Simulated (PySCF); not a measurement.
NMR data sheet: C6H9NSi

| Item | Value |
| --- | --- |
| Formula | C6H9NSi |
| SMILES | C=C[SiH2]CC(=C)C#N |
| Point group of the computed structure | C1 |
| Degrees of unsaturation | 4 |
| Carbon signals | 6 |
| Proton signals | 7 |

Structure with atom numbers: `[CH2:1]=[CH:2][SiH2:3][CH2:4][C:5](=[CH2:6])[C:7]#[N:8]`. Each H is labelled by its parent atom. Ha(C6) is cis to C4; Ha(C1) is cis to Si3; Hb(C6) is trans to C4; Hb(C1) is trans to Si3.

Computational details: GFN2-xTB structure, NMR shieldings at PBE0/pcSseg-1/GIAO, in PySCF 2.14.0 with density-fitted response routines (one computed conformer, no relativistic terms, no solvent, fast rotation and ring inversion assumed for equivalent nuclei).

Scale: ¹H (σref 31.72), ¹³C (σref 186.93), ²⁹Si (σref 349.16) vs TMS; NH3 for ¹⁵N (σref 267.73) (reference shieldings calculated alike).

| carbon | δC, type | δH (multiplicity) | HMBC from (2–3 bonds) | span of the C tensor (ppm) |
| --- | --- | --- | --- | --- |
| C1 | 144.5, CH2 | Ha(C1) 6.31 (m); Hb(C1) 6.48 (m) | H(C2), H(Si3) | 247 |
| C2 | 138.6, CH | 6.53 (m) | Hb(C1), Ha(C1), H(Si3), H(C4) | 259 |
| C4 | 26.1, CH2 | 1.99 (t) | H(C2), Hb(C6), Ha(C6), H(Si3) | 38 |
| C5 | 128.0, C | – | Hb(C6), Ha(C6), H(Si3), H(C4) | 215 |
| C6 | 135.9, CH2 | Ha(C6) 5.89 (br s); Hb(C6) 6.08 (br s) | H(C4) | 226 |
| C7 | 124.0, C | – | Hb(C6), Ha(C6), H(C4) | 354 |

Other nuclei:
```csv
atoms,nucleus,environment,δ (ppm),σ (ppm)
H(Si3),¹H,hydrogen on a silicon bonded to 2 C,4.50,27.21
Si3,²⁹Si,"silicon bonded to 2 C, 2 H",-45.6,394.7
N8,¹⁵N,nitrile nitrogen,316.3,-48.6
```

- Carbon types of the structure: 2 × C, 1 × CH, 3 × CH2, leaving 2 H on heteroatoms.
- δC 144.5, 135.9: terminal =CH2 carbon; as expected for a trigonal carbon in a double bond.
- δC 138.6: alkene CH; the olefinic region.
- δC 128.0: fully substituted alkene carbon; an sp2 carbon of a C=C bond.
- δC 124.0: nitrile carbon; typical of a nitrile.
- δH 1.99: hydrogen on an allylic sp3 CH2 bonded to Si; allylic position.

Shifts are as computed. Against solution values, carbons near 30 ppm lie about +3 ppm off and those near 130 ppm about +5 ppm. Of 1211 compounds with measured shifts, 218 miss one by over three times the rms of a fit or turn the order of signals round; such compounds aren't used in these exercises. Experimental scales use liquid or dissolved standards, which lie at an offset from isolated NH3 (liquid NH3: subtract about 20 ppm). Unscaled 15N shifts of sp2 nitrogen come out 20 to 40 ppm too high even then. Multiplicities follow the n + 1 count of equivalent neighbours, as no J values were calculated; m marks all less simple cases, F and P coupling included.

Timing: the PBE0/pcSseg-1 NMR shielding run behind this (17 atoms in its input) took 29 s of wall time on one thread of Arm Neoverse V2, with a peak memory of 0.87 GiB. The host was shared, so the time is rough.
